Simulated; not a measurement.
Basis-set extrapolation for `O=C([SiH3])O[SiH3]` (PBE0-D4/def2-TZVP geometry, frozen core). Multiplicity 1, RHF reference.

```csv
,def2-TZVPP,def2-QZVPP
HF,-769.095269,-769.122364
MP2 correlation,-0.867400,-0.933571
CCSD(T) correlation,-0.946253,not run
```

Energies in hartree. Use E(X) = E(∞) + A·exp(−7.88·√X) for Hartree–Fock and E(X) = E(∞) + B·X^(−2.97) for correlation, with X = 3 and 4, and add CCSD(T) minus MP2 of the smaller set to the MP2 limit.

What is the CCSD(T) energy at the basis-set limit?

HF limit: -769.122364 + (-0.027095) × 0.13774 = -769.12610. MP2 limit: -0.933571 + (-0.066171) × 0.74074 = -0.98259. Higher-order term: -0.946253 − (-0.867400) = -0.07885. Total: -770.18754 hartree, 383.4 kJ/mol below CCSD(T)/def2-TZVPP.

Wall times of runs on this molecule (11 atoms): PBE0-D4/def2-TZVPP single point, 3.4 s; CCSD(T)/def2-TZVPP single point, 2.7 min. They ran on 4 threads of Arm Neoverse V1. The hosts were shared, so the times are rough. The program was a development build.
